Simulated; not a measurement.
Consider the redistribution: `[OH][Ti]([SH])([Cl])[Cl]` + `C[O][SnH2][F]` → `C[O][Ti]([SH])([Cl])[Cl]` + `[OH][SnH2][F]`.

Program: an electronic-structure code. Geometries: PBE0-D4/def2-TZVP. ΔE: electronic, gas phase. CCSD(T)/CBS adds triple-zeta CCSD(T) − MP2 to the extrapolated MP2 energy (def2 sets, frozen cores). DFT in def2-TZVPP. B3LYP here is the variant with VWN-RPA as its local correlation; programs differ in this. Elements past krypton have def2 core potentials. For Sn, Ti outer-core shells are correlated without core-valence functions, which leaves a few kJ/mol of doubt a bond. Scalar relativity is left out up to krypton. One conformer a species, not always the lowest.

`[OH][Ti]([SH])([Cl])[Cl]`:

```xyz
7

O    -1.181   -0.337    1.220
Ti   -0.142    0.239   -0.056
S     1.165   -1.544   -0.563
Cl   -1.272    0.862   -1.827
Cl    1.116    1.896    0.621
H    -1.478   -0.278    2.129
H     1.793   -0.838   -1.525
```

`C[O][SnH2][F]`:

Cartesian coordinates in Å:
```
C 0.078 -0.160 1.460
O 0.732 -0.524 0.266
Sn 0.119 0.157 -1.449
F -1.650 -0.563 -1.672
H 0.672 -0.532 2.299
H -0.017 0.929 1.574
H -0.924 -0.600 1.528
H -0.112 1.841 -1.373
H 1.101 -0.549 -2.632
```

`C[O][Ti]([SH])([Cl])[Cl]`:

Cartesian coordinates in Å:
```
C -0.875 1.332 1.214
O -0.240 0.418 0.371
Ti 0.728 -0.557 -0.665
S -0.627 -2.313 -1.163
Cl 1.274 0.535 -2.492
Cl 2.539 -1.250 0.368
H -0.956 2.299 0.711
H -1.875 0.964 1.456
H -0.297 1.445 2.134
H 0.329 -2.872 -1.933
```

`[OH][SnH2][F]`:

Z-matrix (Å, degrees):
```
Sn
F 1 1.922
O 1 1.948 2 105.3
H 1 1.692 2 107.5 3 112.7
H 1 1.701 2 104.3 3 -117.9
H 3 0.960 1 114.0 2 -61.1
```

```
             level  ΔE (kcal/mol)  difference from CCSD(T)/CBS
         r2SCAN-D4           -6.7                          0.2
          B3LYP-D4           -6.9                          0.0
           ωB97X-V           -6.2                          0.7
           ωB97M-V           -6.0                          0.9
            B2PLYP           -7.7                         -0.8
              PBE0           -6.7                          0.2
     HF/def2-TZVPP           -6.5                          0.4
SCS-MP2/def2-TZVPP           -8.0                         -1.1
CCSD(T)/def2-TZVPP           -7.5                         -0.6
     HF/def2-QZVPP           -6.4                          0.5
       CCSD(T)/CBS           -6.9                            0
```

Largest T1 diagnostic among the species: 0.026, so the coupled-cluster value is less sure than usual.

In def2-TZVPP, CCSD(T) changes the Hartree–Fock value by −1.0 kcal/mol (the triples alone add −0.6 kcal/mol) and MP2 changes it by −1.9 kcal/mol.

CCSD(T)/CBS has its own doubt, a few kJ/mol and more with outer-core shells, so smaller differences from it don't rank the levels.

Wall-clock times of runs on species here (6 to 10 atoms): PBE0-D4/def2-TZVPP single point (4 runs), 1.6 to 4.4 s each on 2 to 4 threads, plus one NVIDIA H100 GPU for one of the runs; B3LYP-D4/def2-TZVPP single point (4 runs), 1.8 to 7.5 s each on 2 to 4 threads, plus one NVIDIA H100 GPU for one of the runs; wB97X-V/def2-TZVPP single point (4 runs), 3.7 to 12 s each on 2 to 4 threads, plus one NVIDIA H100 GPU for one of the runs; wB97M-V/def2-TZVPP single point (4 runs), 5 to 18 s each on 2 to 4 threads, plus one NVIDIA H100 GPU for one of the runs; CCSD(T)/def2-TZVPP single point (4 runs), 4.6 s to 4.1 min each on 2 to 4 threads, plus one NVIDIA H100 GPU for 2 of the runs; PBE0-D4/def2-TZVP vibrational analysis (3 runs), 45 s to 2.1 min each on 2 to 4 threads. They ran on AMD EPYC 7R13 or Arm Neoverse V2 (where recorded). Some hosts and some GPUs were shared, and the program was a development build.
